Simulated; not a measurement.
Values are calculated unless marked as measured or tabulated.
Species: the nobelium ion No17+. Configuration: [Hg] 5f5. Level of theory: Dirac Kohn-Sham, LB94 model potential, spin-unpolarised, spherical densities, finite nucleus; open shells fill j = l - 1/2 first; Fermi nuclear charge, rms radius 5.9 fm (estimated from 0.836 A^(1/3) + 0.57 fm) (a radial shooting solver on a logarithmic mesh with Libxc functionals).

Unscreened Slater integrals over Kohn-Sham orbitals (hartree). Large and small components are both included. Empty in this configuration: 6p1/2.

\begin{tabular}{lr}
integral & value \\ \hline
F0(5f5/2,5f5/2) & 1.1336 \\
F2(5f5/2,5f5/2) & 0.58944 \\
F4(5f5/2,5f5/2) & 0.39774 \\
F0(5f5/2,6s1/2) & 0.96407 \\
G3(5f5/2,6s1/2) & 0.24486 \\
F0(5f5/2,5d5/2) & 1.2044 \\
F2(5f5/2,5d5/2) & 0.62269 \\
F4(5f5/2,5d5/2) & 0.42040 \\
G1(5f5/2,5d5/2) & 0.77305 \\
G3(5f5/2,5d5/2) & 0.49051 \\
G5(5f5/2,5d5/2) & 0.35525 \\
F0(5f5/2,5d3/2) & 1.2207 \\
F2(5f5/2,5d3/2) & 0.62484 \\
G1(5f5/2,5d3/2) & 0.77264 \\
G3(5f5/2,5d3/2) & 0.48837 \\
F0(5f5/2,6p1/2) & 0.93517 \\
G2(5f5/2,6p1/2) & 0.24380 \\
F0(6s1/2,6s1/2) & 0.87435 \\
F0(6s1/2,5d5/2) & 1.0008 \\
G2(6s1/2,5d5/2) & 0.18961 \\
F0(6s1/2,5d3/2) & 1.0087 \\
G2(6s1/2,5d3/2) & 0.16954 \\
F0(6s1/2,6p1/2) & 0.85472 \\
G1(6s1/2,6p1/2) & 0.59569 \\
F0(5d5/2,5d5/2) & 1.2935 \\
F2(5d5/2,5d5/2) & 0.68643 \\
F4(5d5/2,5d5/2) & 0.47175 \\
F0(5d5/2,5d3/2) & 1.3146 \\
F2(5d5/2,5d3/2) & 0.69555 \\
G2(5d5/2,5d3/2) & 0.69217 \\
G4(5d5/2,5d3/2) & 0.47582 \\
F0(5d5/2,6p1/2) & 0.96840 \\
G3(5d5/2,6p1/2) & 0.14748 \\
F0(5d3/2,5d3/2) & 1.3371 \\
F2(5d3/2,5d3/2) & 0.70750 \\
F0(5d3/2,6p1/2) & 0.97564 \\
G1(5d3/2,6p1/2) & 0.14364 \\
F0(6p1/2,6p1/2) & 0.83687 \\
\end{tabular}

Time and hardware: the run behind this took 0.17 s of wall time on one thread (processor not recorded).
